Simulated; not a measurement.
Reactions of C2H7AlSe, SMILES `[CH3][Al]([CH3])[SeH]`.

Gas-phase electronic energies from the program, PBE0-D4/def2-TZVP geometries. CCSD(T)/CBS is the MP2 limit (def2-TZVPP, def2-QZVPP) plus CCSD(T) − MP2 in def2-TZVPP, frozen cores. This one scheme is used for every species. def2 core potentials past Kr. For Ga, Se, Te outer-core shells are correlated without core-valence functions, which leaves a few kJ/mol of doubt a bond. Scalar relativity is left out up to krypton. One conformer a species, not always the lowest.

Task: Order these by ΔE at CCSD(T)/CBS, lowest first. (Estimate.)
A. `[CH3][Al]([CH3])[SeH]` + `BNC` → `B[NH][Al]([CH3])[CH3]` + `C[SeH]`
B. `[CH3][Al]([CH3])[SeH]` + `[F][Ga]([F])[SH]` → `[F][Ga]([SH])[SeH]` + `[CH3][Al]([CH3])[F]`
C. `[CH3][Al]([CH3])[SeH]` + `C=NC` → `C/N=C/[SeH]` + `[CH3][AlH][CH3]`
D. `[CH3][Al]([CH3])[SeH]` + `BC(=O)O` → `O=C(O)[SeH]` + `[BH2][Al]([CH3])[CH3]`
E. `[CH3][Al]([CH3])[SeH]` + `N[SiH3]` → `N[SiH2][SeH]` + `[CH3][AlH][CH3]`
F. `[CH3][Al]([CH3])[SeH]` + H₂Te → `[CH3][Al]([CH3])[TeH]` + H₂Se
G. `[CH3][Al]([CH3])[SeH]` + `O[SiH](O)F` → `O[Si](O)(F)[SeH]` + `[CH3][AlH][CH3]`

Result: B (-94.2 kJ/mol), F (+1.0 kJ/mol), A (+25.2 kJ/mol), E (+64.0 kJ/mol), G (+80.8 kJ/mol), C (+165.8 kJ/mol), D (+198.4 kJ/mol).

Largest T1 diagnostic: 0.019, for `BC(=O)O`.

Wall times of runs on species here (3 to 14 atoms): PBE0-D4/def2-TZVPP single point (20 runs), 0.25 to 4 s each on 2 to 4 threads; PBE0-D4/def2-TZVP vibrational analysis (18 runs), 1.5 s to 2.9 min each on 2 to 4 threads, plus one NVIDIA H100 GPU for one of the runs. They ran on various AMD EPYC, Arm Neoverse and Intel Xeon processors (where recorded). Some hosts and some GPUs were shared, and the program was a development build.
